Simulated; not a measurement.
`CO[SiH](F)[Se]C` at its PBE0-D4/def2-TZVP geometry, where that method's forces vanish. Total charge 0; spin multiplicity 1.

```xyz
13

C     0.0160   -2.3506    1.0530
O     0.7869   -1.7705    0.0219
Si    0.4841   -0.3580   -0.7144
F     1.6092   -0.2136   -1.8276
Se    0.5441    1.3183    0.7889
C    -0.3900    2.6286   -0.3304
H    -0.9785   -2.6315    0.6914
H     0.5322   -3.2497    1.3910
H    -0.0977   -1.6668    1.8998
H    -0.8170   -0.3279   -1.4267
H     0.2952    3.0507   -1.0613
H    -1.2400    2.1623   -0.8254
H    -0.7446    3.4088    0.3399
```

What forces (eV/Å) does ωB97M-V/def2-TZVPP give on these atoms? (An estimate is asked.)

The calculation gave: 
```
C1  -0.176 -0.146  0.244
O2   0.134  0.063 -0.143
Si3 -0.245  0.058 -0.003
F4   0.086  0.038 -0.078
Se5  0.023 -0.081 -0.021
C6  -0.031  0.049 -0.040
H7   0.091  0.027  0.030
H8  -0.058  0.086 -0.026
H9   0.013 -0.059 -0.074
H10  0.149  0.003  0.096
H11 -0.075 -0.030  0.060
H12  0.066  0.053  0.033
H13  0.023 -0.061 -0.079
```

Wall-clock times of runs on this molecule (13 atoms): PBE0-D4/def2-TZVPP single point, 2.4 s; wB97M-V/def2-TZVPP single point, 9 s; PBE0-D4/def2-TZVP relaxation, 1.7 min. They ran on one NVIDIA H100 GPU, with 2 threads of AMD EPYC 7R13. The hosts and some GPUs were shared, and the program was a development build.
